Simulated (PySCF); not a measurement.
# Correlation energy of Ds⁹⁸⁺ (darmstadtium, charge +98)

[Ne] 3s2, closed-shell 1S. All numbers are calculated (PySCF 2.14, the spin-free X2C one-electron Hamiltonian (Gaussian nucleus), in an even-tempered Gaussian basis (16 s from 44 bohr⁻², ratio 2.5; 13 p from 57 bohr⁻², ratio 2.5; 4 d from 200 bohr⁻², ratio 2.7; 4 f from 310 bohr⁻², ratio 2.7)). Frozen: 1s2; 10 electrons correlated; the 18 highest virtual orbitals of each spin left out.

```csv
level,correlation energy (mhartree)
CCSD,-536.90
(T),-0.08
CCSD(T),-536.98
```

Diagnostics: T1 = 3.0e-05, D1 = 0.0001, largest double amplitude 0.010.

Problem. Is a single reference adequate?

Solution. Yes, within this model without spin-orbit coupling: T1 lies below 0.03 and no double amplitude reaches 0.07.

At this charge the one-electron X2C treatment keeps the bare 1/r₁₂, with no two-electron picture change or Breit term. The effect here is smaller than on the frozen 1s shell; and a scalar Hamiltonian misses the large spin-orbit splitting of the p shells, which matters for ns² → np² pairs.

The PySCF run behind this took 9.4 s (wall time) on one thread of Arm Neoverse N1. The host was shared with other jobs, which can slow a run. Work shared with other runs, such as the integrals, isn't counted.
